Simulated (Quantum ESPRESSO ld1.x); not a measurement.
Q: Ionisation ladder of mendelevium, from Md XVII to Md XX. Each ion is in the ground configuration listed by NIST, and IE = E(next ion) - E(this ion). Method: Dirac Kohn-Sham, PBEsol, spin-unpolarised, spherical densities, point nucleus; open shells fill j = l - 1/2 first; computed with ld1.x of Quantum ESPRESSO 7.5.

species   configuration  IE, Delta-SCF (eV)  -e(HOMO) (eV)   HOMO
Md XVII        [Hg] 5f5                   ?         300.95  5f5/2
Md XVIII       [Hg] 5f4                   ?         327.80  5f5/2
Md XIX         [Hg] 5f3              369.30         355.29  5f5/2
Md XX          [Hg] 5f2              397.71         383.40  5f5/2

Estimate the withheld Delta-SCF values.

A: Md XVII: 314.32 eV (NIST 334); Md XVIII: 341.49 eV (NIST 360).

Beside tabulated values, note that spin-unpolarised runs miss the spin-polarisation part of the exchange energy of open shells.

Time and hardware: 5 timed runs behind this took 2 to 2.4 s of wall time each (median 2.3 s), on one thread (processor not recorded).
